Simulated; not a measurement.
Trial structure: C2H8GaN (intended: SMILES CN[CH2][GaH2]), force-field geometry of the drawing.

```xyz
12

C     -1.0546     1.0385     0.4172
N     -0.9827    -0.4094     0.3465
C      0.0961    -0.8772    -0.4766
Ga     1.8547    -0.3209     0.1086
H     -2.1045     1.2770     0.7332
H     -0.7747     1.5298    -0.5326
H     -0.3729     1.4598     1.1825
H     -1.8800    -0.7638    -0.0807
H      0.0218    -1.9938    -0.4663
H     -0.1435    -0.5964    -1.5352
H      3.0749    -1.4138    -0.1100
H      2.2656     1.0702     0.4135
```
Charge 0, spin multiplicity 1.

The numbers are results of B3LYP (VWN5)/def2-TZVP, restricted, not measurements.

After 15 energy evaluations the energy has fallen by 42.7 kJ/mol and the intended bonds are there. The end point (C1): minimum.

Final geometry:
```xyz
12

C     -1.1293     1.1159     0.2285
N     -0.9628    -0.3165     0.4088
C      0.0858    -0.8957    -0.4254
Ga     1.9482    -0.4293     0.1330
H     -1.9711     1.4684     0.8270
H     -1.2999     1.4178    -0.8192
H     -0.2349     1.6380     0.5812
H     -1.8460    -0.7804     0.2275
H      0.0415    -1.9881    -0.3425
H     -0.0318    -0.6742    -1.5022
H      3.1461    -0.9813    -0.7357
H      2.2544     0.4254     1.4191
```

Another start of this set ends 14.43 kJ/mol lower at this level (bonds 1 C–Ga, 5 C–H, 2 C–N, 2 Ga–H, 1 Ga–N, 1 H–N; C1). Bonds are judged by distance (1.2 times the sum of covalent radii, 1.32 for bridging hydrogen, 1.5 where pieces are held stiffly; atoms across a flat four-ring of two O, N, S or halogen bridges, and doubly bridged s-block atoms, are not joined).
